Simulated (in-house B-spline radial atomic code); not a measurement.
Inner-shell binding energies (edges) and X-ray emission energies of free atoms and ions, as differences of relaxed hole-state energies with first-order Breit, QED and recoil terms, without correlation or multiplet splittings, in NIST's listed ground configurations. For neutral atoms such line energies lie within some 1 to 5 eV of tabulated X-ray lines (up to 20 eV for the heaviest). K = 1s, L1 = 2s. A dash marks a subshell that is part filled or wasn't run, or a line left out. Computed with a B-spline radial code for spherical atoms: Dirac-Hartree-Fock, average of the configuration, finite nuclei.

| ion | configuration | K edge (eV) | L1 edge (eV) |
| --- | --- | --- | --- |
| Hg | [Xe] 4f14 5d10 6s2 | 83104.5 | 14856.9 |
| Tl | [Xe] 4f14 5d10 6s2 6p1 | 85531.7 | 15359.5 |
| Pb | [Xe] 4f14 5d10 6s2 6p2 | 88006.3 | 15874.3 |
| Bi | [Xe] 4f14 5d10 6s2 6p3 | 90529.6 | 16401.6 |
| Po | [Xe] 4f14 5d10 6s2 6p4 | ? | ? |
| At | [Xe] 4f14 5d10 6s2 6p5 | 95726.5 | 17495.2 |
| Rn | [Xe] 4f14 5d10 6s2 6p6 | 98397.9 | 18061.3 |
| Ra | [Rn] 7s2 | 103917 | 19246.4 |
| Ac | [Rn] 6d1 7s2 | 106759 | 19859.5 |
| Th | [Rn] 6d2 7s2 | 109651 | 20486.2 |
| Pa | [Rn] 5f2 6d1 7s2 | ? | ? |
| U | [Rn] 5f3 6d1 7s2 | ? | ? |
| Np | [Rn] 5f4 6d1 7s2 | 118670 | 22438.7 |
| Pu | [Rn] 5f6 7s2 | 121784 | 23116 |
| Am | [Rn] 5f7 7s2 | 124973 | 23816.2 |

Question: Fill in the row of Po.

Answer: K edge (eV): 93102; L1 edge (eV): 16941.7.

Question: Fill in the row of Pa.

Answer: K edge (eV): 112598; L1 edge (eV): 21119.

Question: Fill in the row of U.

Answer: K edge (eV): 115598; L1 edge (eV): 21769.9.

Cost: 45 timed runs behind this took 1.5 to 3.7 s of wall time each (median 2.1 s), on one thread (processor not recorded).
